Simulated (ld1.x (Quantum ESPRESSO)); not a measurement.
## Building the PAW potential for Pu (Z = 94) (PBE, scalar-relativistic).

- Element: plutonium
- Generator: ld1.x (Quantum ESPRESSO) 7.5
- Type: PAW
- Functional: PBE
- Relativity: scalar-relativistic
- Frozen core: [Xe] 4f14 5d10 6s2
- Valence charge: 14
- Reference configuration: 5f6 6p6 6d0 7s0 7p0 (charge +2)
- Partial waves: 7s (bound, empty): rcut 2.25, rcutus 2.80 bohr; 7s channel at 0.3 Ry: rcut 2.25, rcutus 2.80 bohr; 6p (bound): rcut 2.60, rcutus 2.75 bohr; 7p (bound, empty): rcut 2.60, rcutus 2.75 bohr; 6d (bound, empty): rcut 3.05, rcutus 4.20 bohr; 6d channel at 3.05 Ry: rcut 3.05, rcutus 4.20 bohr; 5f (bound): rcut 0.85, rcutus 1.15 bohr; 5f channel at 0.3 Ry: rcut 0.85, rcutus 1.15 bohr
- Local potential: all-electron potential smoothed inside 1.60 bohr (lloc = -1)
- Core correction: a·sin(br)/r model core, default radius (core density twice the valence density)
- Augmentation charge: BESSEL, radius 0.80 bohr

All-electron outer shells of the reference configuration (PBE, scalar-relativistic, ld1.x):

```tsv
shell	level (eV)	outermost node (bohr)	outermost maximum (bohr)
5d	-119.20	0.41	0.76
6s	-62.41	0.75	1.29
6p	-35.74	0.85	1.56
5f	-15.21	0.42	0.99
7s	-14.60	1.68	3.18
6d	-13.14	1.03	2.27
7p	-9.71	2.11	4.08
```

Results:

- Configuration tests: test run stopped at test 1 of 7 (negative rho)
- Lowest eigenvalue of the overlap operator: -0.12 (p channel); it is negative, so in a basis up to 400 Ry S is not positive definite and the file is unfit for use

The ghost test of this file was not conclusive. Its overlap operator is not positive definite in a basis up to 400 Ry (lowest eigenvalue s -0.07, p -0.12), so the file is unfit for use: the generalised eigenproblem breaks down once the basis is large enough, and its test numbers describe a broken file.

Generation and tests took about 1.5 s on one core of a shared server CPU.
